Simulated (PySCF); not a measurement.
## Correlation energy of At (astatine, neutral)

Starting occupation: [Xe] 4f14 5d10 6s2 6p5, 6p1/2 with m_j = +1/2, 6p3/2 with m_j = -3/2, -1/2, +1/2, +3/2. Computed with PySCF 2.14 in x2c-TZVPPall-2c (11s11p9d3f, 110 functions), with X2C-1e with screened-nucleus spin-orbit coupling, Gaussian nucleus. Frozen: [Kr] 4d10 4f14; 25 electrons correlated; the 24 highest virtual spinors left out.

MP2 pair energies summed by pair of shells (mhartree):

```json
{"pair": "5d3/2-5d5/2", "energy": "-120.78", "share (%)": "18.9"}
{"pair": "5d5/2-5d5/2", "energy": "-87.81", "share (%)": "13.7"}
{"pair": "5d5/2-6p3/2", "energy": "-45.55", "share (%)": "7.1"}
{"pair": "6p3/2-6p3/2", "energy": "-43.26", "share (%)": "6.8"}
{"pair": "5d3/2-5d3/2", "energy": "-38.27", "share (%)": "6.0"}
{"pair": "5d5/2-6s1/2", "energy": "-31.51", "share (%)": "4.9"}
{"pair": "5d3/2-6p3/2", "energy": "-28.38", "share (%)": "4.4"}
{"pair": "5d5/2-5p3/2", "energy": "-27.65", "share (%)": "4.3"}
{"pair": "6p3/2-6s1/2", "energy": "-25.62", "share (%)": "4.0"}
{"pair": "5d3/2-6s1/2", "energy": "-20.69", "share (%)": "3.2"}
{"pair": "5d3/2-5p3/2", "energy": "-19.68", "share (%)": "3.1"}
{"pair": "6p1/2-6p3/2", "energy": "-19.50", "share (%)": "3.0"}
{"pair": "5d5/2-5p1/2", "energy": "-14.38", "share (%)": "2.2"}
{"pair": "5d5/2-6p1/2", "energy": "-12.75", "share (%)": "2.0"}
{"pair": "5p3/2-5p3/2", "energy": "-11.48", "share (%)": "1.8"}
{"pair": "5p1/2-5p3/2", "energy": "-10.15", "share (%)": "1.6"}
{"pair": "5d5/2-5s1/2", "energy": "-9.53", "share (%)": "1.5"}
{"pair": "5d3/2-5p1/2", "energy": "-9.40", "share (%)": "1.5"}
{"pair": "5d3/2-6p1/2", "energy": "-8.83", "share (%)": "1.4"}
{"pair": "6p1/2-6s1/2", "energy": "-7.55", "share (%)": "1.2"}
{"pair": "5p3/2-5s1/2", "energy": "-6.69", "share (%)": "1.0"}
{"pair": "5d3/2-5s1/2", "energy": "-6.45", "share (%)": "1.0"}
{"pair": "5p3/2-6s1/2", "energy": "-6.33", "share (%)": "1.0"}
{"pair": "6s1/2-6s1/2", "energy": "-5.52", "share (%)": "0.9"}
{"pair": "5p3/2-6p3/2", "energy": "-4.65", "share (%)": "0.7"}
{"pair": "5p1/2-5s1/2", "energy": "-3.40", "share (%)": "0.5"}
{"pair": "5p1/2-5p1/2", "energy": "-2.91", "share (%)": "0.5"}
{"pair": "5p1/2-6s1/2", "energy": "-2.49", "share (%)": "0.4"}
{"pair": "5s1/2-5s1/2", "energy": "-2.06", "share (%)": "0.3"}
{"pair": "5p1/2-6p3/2", "energy": "-1.98", "share (%)": "0.3"}
```

Total MP2 correlation energy: -639.48 mhartree.

This basis was not built for core-valence correlation, so the inner-shell part is incomplete.
